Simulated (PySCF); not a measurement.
# [V(NCSe)4]-: what the settings change

The complex [V(NCSe)4]- (charge -1) contains V(III), shell d2. The structure is a PBE0-D3(BJ)/def2-SVP geometry optimised for multiplicity 3; coordination tetrahedral, point group C3v, metal–donor distances 1.91 Å.

```
13

V     0.000    0.000    0.000
N     1.103    1.106    1.106
C     1.774    1.800    1.800
Se    2.757    2.814    2.814
N     1.105   -1.105   -1.105
C     1.792   -1.792   -1.792
Se    2.796   -2.796   -2.796
N    -1.106   -1.103    1.106
C    -1.800   -1.774    1.800
Se   -2.814   -2.757    2.814
N    -1.106    1.106   -1.103
C    -1.800    1.800   -1.774
Se   -2.814    2.814   -2.757
```

Method (PySCF 2.14, density fitting): CASSCF(2,5) with orbitals averaged over all microstates of the shell, strongly contracted NEVPT2 on the averaged canonical orbitals; basis x2c-TZVPall on the metal, x2c-SVPall elsewhere; spin-free X2C; IEF-PCM dichloromethane; spin-orbit coupling by state interaction with the mean-field operator over all roots.

Base run: NEVPT2 ground state 3A2, next 3E (from 3T2) at 9069, then 3A1 (from 3T2) at 9073 cm⁻¹, 10Dq(CASSCF) 8264, B(CASSCF) 866, ζ 180 cm⁻¹, D -0.01 cm⁻¹, g 1.929 1.929 1.929, μeff(300 K) 2.80 μB.

Problem. What happens with orbitals averaged over the highest spin alone?

Solution. NEVPT2 ground state 3A2, next 3E (from 3T2) at 9070, then 3A1 (from 3T2) at 9074 cm⁻¹, 10Dq(CASSCF) 8270, B(CASSCF) 881, ζ 182 cm⁻¹, D -0.01 cm⁻¹, g 1.927 1.928 1.928, μeff(300 K) 2.80 μB.

NEVPT2 on the d shell alone tends to put d–d bands too high for such charged or covalently bound ions.

Run times: of two timed runs behind this (inputs of 13 atoms), the shorter took 89 s of wall time and the longer 93 s, on one thread of Intel Xeon Platinum 8488C. The hosts were shared with other jobs.
